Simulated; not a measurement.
Problem. These are the eigenvalues of the occupied orbitals of an atom or ion with whole-number occupations (Ry). All-electron calculation, Dirac Kohn-Sham, PW91, spin-unpolarised, spherical densities, finite nucleus; Fermi nuclear charge, rms radius of each element as measured or else 0.836 A^(1/3) + 0.57 fm. Program: a radial shooting solver on a logarithmic mesh with Libxc functionals.

1s1/2: -7848.680
2s1/2: -1448.849
2p1/2: -1396.820
2p3/2: -1157.931
3s1/2: -362.4329
3p1/2: -338.5359
3p3/2: -283.9916
3d3/2: -245.2309
3d5/2: -233.9759
4s1/2: -91.22663
4p1/2: -80.52322
4p3/2: -66.54902
4d3/2: -49.24526
4d5/2: -46.65403
4f5/2: -23.97939
4f7/2: -23.32669
5s1/2: -20.79546
5p1/2: -16.75681
5p3/2: -13.61485
5d3/2: -7.69863
5d5/2: -7.24113
6s1/2: -4.41680
6p1/2: -3.25179
6p3/2: -2.70340
7s1/2: -1.24341
7p1/2: -0.95173
7p3/2: -0.85134

Which element is it, and in what charge state? The configuration may be excited. Open shells, if any, are shared by 2j + 1.

Solution. Z = 89, actinium, charge +2: Ac2+ in [Xe] 4f14 5d10 6s1 6p6 7s1 7p1. The list shows which subshells hold electrons but not how many an open one holds; the 1s level, -3924.3 hartree, gives Z - s = 88.6 by -(Z - s)^2/2, which with screening and relativity narrows Z to a few neighbours, and the depths of the outer levels then fix element, charge and occupations together.

The run behind this took 0.23 s of wall time on one thread (processor not recorded).
